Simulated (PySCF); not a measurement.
Molecule: SMILES Clc1cccnc1, C$_{5}$H$_{4}$ClN.

Mapped SMILES: `[Cl:1][c:2]1[cH:3][cH:4][cH:5][n:6][cH:7]1` (H(Xn): hydrogen on atom n).

Geometry PBE0-D3(BJ)/def2-SVP throughout; GIAO in PySCF 2.14, gas phase, one conformer, non-relativistic; equivalent atoms averaged; functional PBE0.

Q: How do the absolute shieldings σ depend on the basis set? (a selection of nuclei; ppm; last column core-seconds on shared hosts with different chips, so compare them loosely)

A: 
```
    basis set  functions    Cl1     C5     C7     C2     C3     C4      N6  H(C7)  H(C4)  core-s
       STO-3G         43  931.9  114.5  114.9  116.2  122.1  126.5    21.2  23.87  25.30       4
     pcSseg-0         75  767.3   32.7   31.2   43.8   48.7   59.6  -126.9  23.87  25.56     4.8
        6-31G         75  783.3   57.0   55.1   62.9   68.9   78.9   -76.8  23.81  25.22       8
       6-31G*        110  774.4   53.3   50.7   62.1   64.6   75.9   -58.8  23.47  24.94      11
      cc-pVDZ        122  774.4   51.2   48.8   56.4   62.6   72.8   -70.3  22.68  24.25      12
     def2-SVP        122  783.5   49.2   47.1   55.4   61.1   72.0   -74.0  22.92  24.37      10
     pcSseg-1        146  733.2   31.5   28.9   41.6   43.1   55.5  -101.9  22.55  24.08      12
  aug-cc-pVDZ        201  772.3   48.8   46.3   56.2   61.6   72.6   -67.9  22.47  24.01      23
6-311+G(2d,p)        221  732.4   35.6   32.5   44.8   47.0   59.7   -91.6  22.61  24.20      28
    def2-TZVP        247  713.5   34.3   31.1   42.9   45.5   58.4   -96.2  22.62  24.17      31
      cc-pVTZ        270  749.4   35.9   32.9   44.8   47.4   59.6   -94.1  22.50  24.00      36
     IGLO-III        294  725.3   28.0   24.8   36.7   39.7   52.4  -103.9  22.50  24.10      38
     pcSseg-2        315  725.7   26.9   23.7   36.4   38.6   51.6  -106.6  22.37  23.94      41
```

Q: Which nucleus among those listed moves most, in ppm?

A: Cl1 (chlorine bonded to C): from 713.5 ppm with def2-TZVP to 931.9 ppm with STO-3G. The smallest spread is 1.50 ppm, at H(C7). Proton shifts span only some 12 ppm, so a few tenths of a ppm matter as much there as several ppm in carbon.

Q: Taking the largest basis, pcSseg-2 (315 functions), as the yardstick, rank the others by their worst heavy-atom deviation.

A: IGLO-III 2.8 ppm (294 functions), pcSseg-1 7.5 ppm (146 functions), def2-TZVP 12.2 ppm (247 functions), 6-311+G(2d,p) 15.0 ppm (221 functions), cc-pVTZ 23.7 ppm (270 functions), pcSseg-0 41.6 ppm (75 functions), aug-cc-pVDZ 46.6 ppm (201 functions), 6-31G* 48.7 ppm (110 functions), cc-pVDZ 48.7 ppm (122 functions), 6-31G 57.5 ppm (75 functions), def2-SVP 57.8 ppm (122 functions), STO-3G 206.1 ppm (43 functions).

A small basis that lands close on one nucleus may do so by chance; judge by the trend and by all nuclei.
